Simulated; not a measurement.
The gradient vanishes at this geometry of C2H8Si3.

```xyz
13

C      2.4816    -0.0353     0.2885
Si     0.6596     0.0645    -0.1900
Si    -2.1707     0.0227    -0.2229
Si    -0.6211     0.5057    -1.8635
C     -0.7493    -0.2979     1.0251
H      2.5808    -0.3262     1.3437
H      2.9752     0.9364     0.1451
H      3.0061    -0.7774    -0.3301
H     -3.0743     1.1320     0.2305
H     -3.0325    -1.1910    -0.4138
H     -0.5058     0.9051    -3.2964
H     -0.7593    -1.3314     1.4029
H     -0.7903     0.3925     1.8811
```
Charge 0, spin multiplicity 1.

Q: A frequency calculation with PBE/def2-TZVP, restricted follows. What does it show?

A: Saddle of order 2, 106i, 65i cm⁻¹. Harmonic wavenumbers (cm⁻¹): 106i, 65i, 106, 170, 274, 297, 430, 484, 504, 574, 578, 626 (the lowest ones). The lowest imaginary mode moves mainly H7, H8, H6. Stepping along it and relaxing lowers the energy by 2.94 kJ/mol: the bonds are kept (that point against this one: another conformation, C–Si–C–H torsions 58/62/63/178° against 0/63/120°), and the point group is then C1 (minimum).
